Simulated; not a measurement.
Results of a calculation; reference values are marked as such.
Species: Cm69+. Configuration: [Ar] 3d9.

Code: a radial shooting solver on a logarithmic mesh with Libxc functionals. Model: Dirac Kohn-Sham, relativistic LDA (MacDonald-Vosko exchange, VWN5 correlation), spin-unpolarised, spherical densities, finite nucleus; open shells fill j = l - 1/2 first; Fermi nuclear charge, rms radius 5.8153 fm.

Energy parts (hartree):
| part | energy |
|---|---|
| total | -26647.3990 |
| kinetic | 34084.1560 |
| electron-nucleus | -64171.7096 |
| Hartree | 3682.6610 |
| exchange-correlation | -242.5064 |

Orbitals (lengths in bohr, moments of r in powers of bohr):
| orbital | occ. | eigenvalue (hartree) | <r^2> | <r> | <1/r> | small-component weight |
|---|---|---|---|---|---|---|
| 1s1/2 | 2 | -4856.566 | 0.0002342 | 0.01288 | 131.6 | 1.40e-01 |
| 2s1/2 | 2 | -1061.916 | 0.003401 | 0.05301 | 33.72 | 3.34e-02 |
| 2p1/2 | 2 | -1033.945 | 0.002316 | 0.04263 | 33.69 | 3.35e-02 |
| 2p3/2 | 4 | -861.3956 | 0.003456 | 0.05326 | 23.95 | 2.80e-02 |
| 3s1/2 | 2 | -389.0752 | 0.02106 | 0.1352 | 12.56 | 1.21e-02 |
| 3p1/2 | 2 | -376.7892 | 0.01869 | 0.1263 | 12.47 | 1.21e-02 |
| 3p3/2 | 4 | -334.0945 | 0.02398 | 0.1437 | 9.877 | 1.05e-02 |
| 3d3/2 | 4 | -315.6665 | 0.01762 | 0.1230 | 9.752 | 1.03e-02 |
| 3d5/2 | 5 | -306.9279 | 0.01899 | 0.1281 | 9.249 | 9.94e-03 |

The highest occupied level is 3d5/2 at -8351.9 eV. Summed over all electrons, <r^2> = 0.3666 bohr^2, which gives a Langevin (diamagnetic) susceptibility term of -0.29 x 10^-6 cm^3/mol. The density falls to 0.001 e/bohr^3 at r = 0.48 bohr. The electron density at the nucleus is 8.418e+06 e/bohr^3. For comparison, the ionisation energy in NIST's Atomic Spectra Database is 8440 eV (theoretical). In exact Kohn-Sham theory the highest level is minus the ionisation energy, but local and semilocal functionals leave it too shallow, through self-interaction and a potential that decays too fast; potentials with the right tail come closer.

Beside tabulated values, note that spin-unpolarised runs miss the spin-polarisation part of the exchange energy of open shells.

Time and hardware: the run behind this needed 0.07 s of wall time on one thread (processor not recorded).
